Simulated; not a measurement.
Species: Ta2+. Configuration: [Kr] 4d10 4f14 5p6 5d3 6s2 (not the ground configuration). Method: scalar-relativistic Kohn-Sham, SCAN, spin-polarised, spherical densities, finite nucleus; open shells are filled with parallel spins first (spin-orbit coupling, left out, can overturn this in heavy ions); meta-GGA in the generalised Kohn-Sham scheme; Fermi nuclear charge, rms radius 5.3507 fm; computed with a radial shooting solver on a logarithmic mesh with Libxc functionals.

Unscreened Slater integrals over Kohn-Sham orbitals (hartree). They are taken over the spin-up orbitals.

integral,value
"F0(6s,6s)",0.34680
"F0(6s,5d)",0.39781
"G2(6s,5d)",0.10755
"F0(6s,4f)",0.45275
"G3(6s,4f)",0.017300
"F0(6s,5p)",0.42355
"G1(6s,5p)",0.038574
"F0(5d,5d)",0.51782
"F2(5d,5d)",0.27115
"F4(5d,5d)",0.17980
"F0(5d,4f)",0.66383
"F2(5d,4f)",0.16152
"F4(5d,4f)",0.077433
"G1(5d,4f)",0.064769
"G3(5d,4f)",0.056214
"G5(5d,4f)",0.043768
"F0(5d,5p)",0.59263
"F2(5d,5p)",0.29058
"G1(5d,5p)",0.34479
"G3(5d,5p)",0.21317
"F0(4f,4f)",1.4687
"F2(4f,4f)",0.70650
"F4(4f,4f)",0.44495
"F6(4f,4f)",0.32058
"F0(4f,5p)",0.87896
"F2(4f,5p)",0.28855
"G2(4f,5p)",0.13171
"G4(4f,5p)",0.10578
"F0(5p,5p)",0.72246
"F2(5p,5p)",0.38997

Derived for the open shells (J is the average intra-shell exchange parameter used in DFT+U). 5d: Racah B = F2/49 - 5 F4/441 = 0.003495 hartree, C = 35 F4/441 = 0.01427 hartree, C/B = 4.08, F4/F2 = 0.663, J = (F2 + F4)/14 = 0.03221 hartree.

Cost: the run behind this took 0.67 s of wall time on one thread (processor not recorded).
